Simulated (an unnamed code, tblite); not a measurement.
Cost and result up the ladder for WCp2(C2H2) (C12H12W) (25 atoms). The state is a singlet with charge 0. Geometry: PBE-D4/def2-SVP.

| atom | x (Å) | y (Å) | z (Å) |
| --- | --- | --- | --- |
| W1 | -0.118 | 0.070 | -0.051 |
| C2 | 0.711 | -0.872 | 1.854 |
| C3 | -0.533 | -1.547 | 1.543 |
| C4 | -1.570 | -0.575 | 1.714 |
| C5 | -0.984 | 0.674 | 2.077 |
| C6 | 0.438 | 0.521 | 2.143 |
| H7 | 1.693 | -1.349 | 1.910 |
| H8 | -0.670 | -2.616 | 1.348 |
| H9 | -2.636 | -0.743 | 1.529 |
| H10 | -1.529 | 1.613 | 2.213 |
| H11 | 1.158 | 1.277 | 2.477 |
| C12 | 1.927 | -0.698 | -0.707 |
| C13 | 1.904 | 0.731 | -0.946 |
| C14 | 0.943 | 0.948 | -1.985 |
| C15 | 0.359 | -0.301 | -2.348 |
| C16 | 0.934 | -1.338 | -1.546 |
| H17 | 2.618 | -1.216 | -0.037 |
| H18 | 2.578 | 1.481 | -0.517 |
| H19 | 0.653 | 1.924 | -2.389 |
| H20 | -0.451 | -0.434 | -3.073 |
| H21 | 0.754 | -2.414 | -1.647 |
| C22 | -2.035 | 0.476 | -0.931 |
| C23 | -1.498 | 1.622 | -0.599 |
| H24 | -2.942 | 0.060 | -1.398 |
| H25 | -1.703 | 2.704 | -0.633 |

The unnamed code on 2 threads of AMD EPYC 7R13 on a shared host and a share (18 GiB) of an NVIDIA H100 80GB HBM3; xTB runs through tblite on one thread. Times are rough, summed over both states, and most runs start from the orbitals of an earlier one. ωB97X-V/def2-TZVP serves as the yardstick here, not as an exact answer. The other state is a triplet at its own geometry.

In the def2 sets W takes a core potential; there is no spin–orbit coupling. The xTB rows come from tblite. Correlated methods freeze 12 core orbitals; core or outer-core shells of W are correlated, in sets that lack core-valence functions. Single mean-field runs in def2-TZVP are fitted with def2-universal-jkfit.

Second-order perturbation terms are unreliable where d shells bring near-degenerate states, and here MP2/def2-TZVP lies more than 0.4 eV from the median of the functionals without such a term.

Correlated methods converge slowly with the basis.

xTB has no spin-polarisation term.

| level | functions | triplet − singlet (eV) | difference from ωB97X-V/def2-TZVP (eV) | remarks |
| --- | --- | --- | --- | --- |
| RPA@PBE/def2-TZVP | 484 | 1.72 | 0.11 | – |
| GFN2-xTB | 69 | 0.92 | -0.68 | – |
| PBE-D4/def2-TZVP | 484 | 1.52 | -0.08 | – |
| r2SCAN-D4/def2-TZVP (with forces) | 484 | 1.36 | -0.24 | – |
| r2SCANh-D4/def2-TZVP (with forces) | 484 | 1.36 | -0.25 | – |
| PBE0-D4/def2-TZVP | 484 | 1.51 | -0.10 | – |
| ωB97X-V/def2-TZVP | 484 | 1.61 | 0.00 | – |
| GFN1-xTB | 81 | 2.12 | 0.51 | – |
| MP2/def2-TZVP | 484 | 2.59 | 0.98 | spin-contaminated (⟨S²⟩ 2.14) (triplet), test for broken spin undecided (singlet) |
| r2SCAN0-D4/def2-TZVP | 484 | 1.35 | -0.26 | – |

**Question.** Estimate how long each takes.

**Answer.** PBE0-D4/def2-TZVP 5.8 s; PBE-D4/def2-TZVP 6.6 s; MP2/def2-TZVP 7.6 s; r2SCAN0-D4/def2-TZVP 8.6 s; r2SCAN-D4/def2-TZVP (with forces) 9.4 s; r2SCANh-D4/def2-TZVP (with forces) 9.9 s; ωB97X-V/def2-TZVP 12 s; RPA@PBE/def2-TZVP 14 s. On shared hardware such times vary by a factor of up to 3.
